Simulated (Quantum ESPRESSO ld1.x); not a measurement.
Task: Charge is removed step by step from the 7s1/2 level of neutral thorium, starting from [Rn] 6d2 7s2. Level of theory: Dirac Kohn-Sham, PBE, spin-unpolarised, spherical densities, point nucleus; open shells are shared between the two j in proportion to 2j + 1 (ld1.x of Quantum ESPRESSO 7.5). At the starting occupation the eigenvalue is -4.419 eV. Estimate the energy to remove one whole electron from this level, the eigenvalue at the end, and how far E(n) bends from a straight line.

Result: Delta-SCF 6.890 eV; final eigenvalue -9.454 eV; the deviation from the straight line is -0.630 eV at 0.5 electron removed, the largest on the grid computed. Slater's transition state (half an electron removed) gives 6.867 eV. Integrating minus the eigenvalue over the occupation (Janak's theorem) gives 6.890 eV. The mean slope of the eigenvalue, de/dn, is 5.03 eV per electron.

Timing: 11 timed runs behind this took 0.9 to 1.1 s of wall time each (median 1 s), on one thread of Intel Xeon at 2.6 GHz. The hosts were shared, so the times are rough.
